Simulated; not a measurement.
Reactions of `ClC[BH][GeH3]`.

Isolated molecules relaxed with PBE0-D4/def2-TZVP; ΔE leaves out vibrations. CCSD(T)/CBS is the MP2 limit (def2-TZVPP, def2-QZVPP) plus CCSD(T) − MP2 in def2-TZVPP, frozen cores. This one scheme is used for every species. For Ge outer-core shells are correlated without core-valence functions, which leaves a few kJ/mol of doubt a bond. Scalar relativity is left out up to krypton. Each species was taken in one conformer, which may not be the lowest. Close contacts that the SMILES don't draw, and that count in the energies: B···Cl 2.16 Å in `ClC[BH][GeH3]`; Cl···B 2.18 Å in `[AlH2][BH]CCl`.

(1) Order these by ΔE at CCSD(T)/CBS, lowest first. (Estimate.)
A. `ClC[BH][GeH3]` + NH₃ → `N[BH][GeH3]` + `CCl`
B. `ClC[BH][GeH3]` + CH₄ → `CC[BH][GeH3]` + HCl
C. `ClC[BH][GeH3]` → `B[CH2][GeH2][Cl]`
D. `ClC[BH][GeH3]` + `[AlH3]` → `[AlH2][BH]CCl` + GeH₄
E. `ClC[BH][GeH3]` + `CC` → `CC[BH][GeH3]` + `CCl`
F. `ClC[BH][GeH3]` + H₂S → `[SH][GeH3]` + `BCCl`
G. `ClC[BH][GeH3]` → `BCCl` + `[GeH2]`
H. `ClC[BH][GeH3]` + `CCN` → `N[BH][GeH3]` + `CCCCl`

Largest T1 diagnostic: 0.013, for `N[BH][GeH3]`.

Answers

(1) H (-179.4 kJ/mol), C (-144.8 kJ/mol), A (-132.3 kJ/mol), F (-33.8 kJ/mol), B (-3.8 kJ/mol), E (+13.4 kJ/mol), D (+26.2 kJ/mol), G (+177.6 kJ/mol).

Wall-clock times of runs on species here (2 to 13 atoms): PBE0-D4/def2-TZVPP single point (18 runs), 0.2 to 5 s each; PBE0-D4/def2-TZVP vibrational analysis (17 runs), 1.5 s to 11 min each. They ran on 2 to 4 threads of various AMD EPYC, Arm Neoverse and Intel Xeon processors (where recorded). Some hosts were shared, so the times are rough. The program was a development build.
